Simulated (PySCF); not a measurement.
Structure problem from calculated spectra and properties.

Formula: C2H9ClO2Si3.

* Rotational structure: rotational constants A, B, C: 1.194, 0.683, 0.537 GHz [GFN2-xTB]
* NMR, other nuclei: isotropic shieldings of nuclei other than C and H, by class: -180 (1 O), 91 (1 O), 357 (1 Si), 432 (1 Si), 472 (1 Si), 931 (1 Cl) ppm [GIAO PBE0/pcSseg-1]
* 13C NMR: chemical shifts (computed TMS as zero) by class: 190.7 (1 C), 36.3 (1 C) ppm [GIAO PBE0/pcSseg-1]
* 1H NMR: chemical shifts (computed TMS as zero) by class: 5.19 (1 H), 4.15 (3 H), 3.87 (3 H), 3.49 (1 H), 2.83 (1 H) ppm [GIAO PBE0/pcSseg-1]
* Dipole: 2.59 D [PBE0/pcSseg-1]

The electronic properties come from PySCF, for the isolated species, density fitting. Levels stand in brackets. One conformer (not necessarily the lowest) at the GFN2-xTB geometry, without solvent, vibrations or thermal averaging. GFN2-xTB frequencies show an imaginary mode (53i cm⁻¹), so this geometry is no minimum at that level. NMR values are class means; diastereotopic atoms form classes of their own.

Question: Give a SMILES that accounts for the data.

Answer: Numbering: `[O:1]=[C:2]([SiH3:3])[O:4][Si@H:5]([SiH3:6])[CH2:7][Cl:8]`. Its formula, C2H9ClO2Si3, gives 1 degree of unsaturation: 0 rings and 1 π bond in the structure found. 2 carbons fall into 2 classes; from least to most shielded: carbonyl carbon [C2] (190.7 ppm), sp3 C–Cl carbon [C7] (36.3 ppm). Hydrogen classes from least to most shielded: 1 H on an oxygen-bound silicon, Si5 (5.19 ppm), 3 H on an SiH3 silicon, Si3 (4.15 ppm), 3 H on an SiH3 silicon, Si6 (3.87 ppm, a mean of values up to 0.9 ppm apart in this geometry), 1 H on an sp3 C–Cl carbon, C7 (3.49 ppm), 1 H on an sp3 C–Cl carbon, C7 (2.83 ppm). The other shieldings belong to: -180 ppm, carbonyl oxygen [O1]; 91 ppm, oxygen singly bound to a carbonyl carbon [O4]; 357 ppm, oxygen-bound silicon [Si5]; 432 ppm, SiH3 silicon [Si3]; 472 ppm, SiH3 silicon [Si6]; 931 ppm, alkyl chlorine [Cl8]. The optimised geometry has point group C1 and is an asymmetric top. Structure: `O=C([SiH3])O[Si@H]([SiH3])CCl`. Computed isomers that give other values at the same levels: `[SiH3]O[C@@H]1C[SiH2]O[Si@H]1Cl` (13C chemical shifts (computed TMS as zero) by class: 74.2 (1 C), 24.1 (1 C) ppm). The assignments are read from this structure; whether some other isomer fits the data as well wasn't checked. The mirror image fits equally.

The values belong to the conformer `[O:1]=[C:2]([SiH3:3])[O:4][Si@H:5]([SiH3:6])[CH2:7][Cl:8]`: O1–C2–O4–Si5 -5°, C2–O4–Si5–Si6 -2°, O4–Si5–C7–Cl8 71°.

Time and hardware: of two timed runs behind this (PBE0/pcSseg-1 NMR shielding; inputs of 17 atoms), the shorter took 37 s of wall time and the longer 55 s, on one thread of Arm Neoverse V1 or Arm Neoverse V2. The hosts were shared with other jobs, which can slow a run.
